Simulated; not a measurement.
The same redistribution along the group F, Cl, Br.

Gas-phase electronic energies from the program, PBE0-D4/def2-TZVP geometries. CCSD(T)/CBS is the MP2 limit (def2-TZVPP, def2-QZVPP) plus CCSD(T) − MP2 in def2-TZVPP, frozen cores. Functionals use def2-TZVPP. B3LYP here is the variant with VWN-RPA as its local correlation; programs differ in this. For Br outer-core shells are correlated without core-valence functions, which leaves a few kJ/mol of doubt a bond. Scalar relativity is left out up to krypton. One conformer a species, not always the lowest.

```
                                                     reaction  B3LYP-D4 (kcal/mol)  ωB97M-V (kcal/mol)  PBE-D4 (kcal/mol)  ωB97X-V (kcal/mol)
  `CO[Si](C)(N)F` + `B[SiH2]O` → `CO[Si](C)(O)F` + `B[SiH2]N`                 -1.9                -2.0               -1.9                -2.0
`CO[Si](C)(N)Cl` + `B[SiH2]O` → `CO[Si](C)(O)Cl` + `B[SiH2]N`                 -1.5                -1.5               -1.6                -1.5
`CO[Si](C)(N)Br` + `B[SiH2]O` → `CO[Si](C)(O)Br` + `B[SiH2]N`                 -1.4                -1.4               -1.6                -1.4
```

(1) Give the CCSD(T)/CBS values in the same order. (Best estimate.)

Largest T1 diagnostic: 0.012, for `B[SiH2]O`.

## Answers

(1) The calculation gave: -2.0, -1.5, -1.4 kcal/mol.

Wall-clock times of runs on species here (8 to 14 atoms): PBE0-D4/def2-TZVPP single point (8 runs), 1.9 to 14 s each on 2 threads, plus one NVIDIA H100 GPU for 6 of the runs; PBE0-D4/def2-TZVP vibrational analysis (2 runs), 49 to 73 s each on 2 threads. They ran on various AMD EPYC and Arm Neoverse processors. The hosts and some GPUs were shared with other jobs. The program was a development build.
